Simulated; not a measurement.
Ac LXVI, configuration [Ar] 3d6 (the NIST ground configuration). All-electron calculation, non-relativistic Kohn-Sham, TPSS, spin-polarised, spherical densities, point nucleus; open shells are filled with parallel spins first (spin-orbit coupling, left out, can overturn this in heavy ions); meta-GGA in the generalised Kohn-Sham scheme; relativity is left out, which matters for an element this heavy. Program: a radial shooting solver on a logarithmic mesh with Libxc functionals. Some entries of the table are withheld. Estimate them.

| orbital | occ. | eigenvalue (eV) | <1/r> (bohr^-1) |
|---|---|---|---|
| 1s down | 1 | -98334.10 | 88.47 |
| 1s up | 1 | -98334.10 | 88.47 |
| 2s up | 1 | -20563.20 | 21.05 |
| 2s down | 1 | -20537.85 | 21.07 |
| 2p up | 3 | -20044.98 | 21.06 |
| 2p down | 3 | -20026.53 | 21.08 |
| 3s up | 1 | -7998.205 | 8.657 |
| 3s down | 1 | -7975.212 | 8.634 |
| 3p up | 3 | -7772.609 | (1) |
| 3p down | 3 | -7746.364 | (2) |
| 3d up | 5 | (3) | 8.517 |
| 3d down | 1 | (4) | 8.502 |
| 4s up | 0 | -4209.478 | 4.599 |
| 4s down | 0 | -4201.512 | 4.588 |
| 4p up | 0 | -4108.012 | 4.564 |
| 4p down | 0 | -4099.160 | 4.554 |

Answer. 
(1) 3p up <1/r> (bohr^-1): 8.610
(2) 3p down <1/r> (bohr^-1): 8.585
(3) 3d up eigenvalue (eV): -7385.390
(4) 3d down eigenvalue (eV): -7349.833

The calculation behind this needed 0.11 s (wall time) on one thread (processor not recorded).
